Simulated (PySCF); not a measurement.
## Nuclear quadrupole coupling in `N#CCC1SCCCS1`

Species: C6H9NS2.
Structure used (GFN2-xTB), in Å, numbered top down from 1:
```
atom  x, y, z in Å
N1     3.7804   -0.4347   -1.7216
C2     3.1955   -0.0290   -0.8283
C3     2.4395    0.4450    0.3038
C4     0.9848    0.0015    0.1956
S5     0.1551    0.2602    1.8062
C6    -1.4405   -0.5090    1.3830
C7    -2.1519    0.2157    0.2506
C8    -1.4452    0.0528   -1.0867
S9     0.1519    0.9282   -1.1413
H10    2.4923    1.5364    0.3446
H11    2.8799    0.0390    1.2198
H12    0.9100   -1.0632   -0.0424
H13   -1.2519   -1.5548    1.1310
H14   -2.0238   -0.4630    2.3015
H15   -2.2318    1.2779    0.4921
H16   -3.1627   -0.1917    0.1608
H17   -1.2591   -0.9988   -1.3152
H18   -2.0311    0.4938   -1.8917
```

Field gradients from the PBE0/pcSseg-1 density (PySCF, non-relativistic), principal values in atomic units, ordered |Vxx| ≤ |Vyy| ≤ |Vzz|:

| atom | Vxx | Vyy | Vzz |
| --- | --- | --- | --- |
| N1 | 0.4614 | 0.5156 | -0.9770 |
| S5 | 0.7227 | 2.3600 | -3.0827 |
| S9 | 0.7296 | 2.3846 | -3.1142 |

**Question.** Find the asymmetry η = (Vxx − Vyy)/Vzz and the couplings χ = eQV/h (234.96 MHz × Q in barn × V in au), with Q(14N) = 0.02044 b, Q(33S) = −0.0678 b.

**Answer.** 
```csv
atom,environment,nucleus,η,χzz (MHz),χxx (MHz),χyy (MHz)
N1,nitrile nitrogen,14N,0.06,-4.692,2.216,2.476
S5,sulfide sulfur,33S,0.53,49.11,-11.51,-37.60
S9,sulfide sulfur,33S,0.53,49.61,-11.62,-37.99
```

**Question.** What is Vzz at N1 in SI units (1 au = 9.71736 × 10²¹ V/m²)?

**Answer.** -0.9770 au = -9.494 × 10²¹ V/m².

**Question.** What couplings would deuterons (Q(2H) = 0.00286 b) have in place of the hydrogens, at this geometry?

**Answer.** 
```csv
atom,bonded to,bond length (Å),Vzz (au),η,χzz (kHz)
H10,C3,1.093,0.2930,0.03,197
H11,C3,1.095,0.2918,0.04,196
H12,C4,1.094,0.2922,0.04,196
H13,C6,1.092,0.3005,0.01,202
H14,C6,1.089,0.3069,0.04,206
H15,C7,1.092,0.2977,0.03,200
H16,C7,1.093,0.3011,0.03,202
H17,C8,1.092,0.3007,0.01,202
H18,C8,1.089,0.3069,0.04,206
```

Isolated species at its GFN2-xTB geometry (one conformer only). GFN2-xTB bond lengths can be off by several hundredths of an ångström, more for odd bonds, and the gradients follow them. A larger basis could move these couplings by a tenth or more.

The run behind these numbers computed NMR shieldings as well. Hardware: one thread of an Arm Neoverse V2 (shared host). Cost: 39 s.
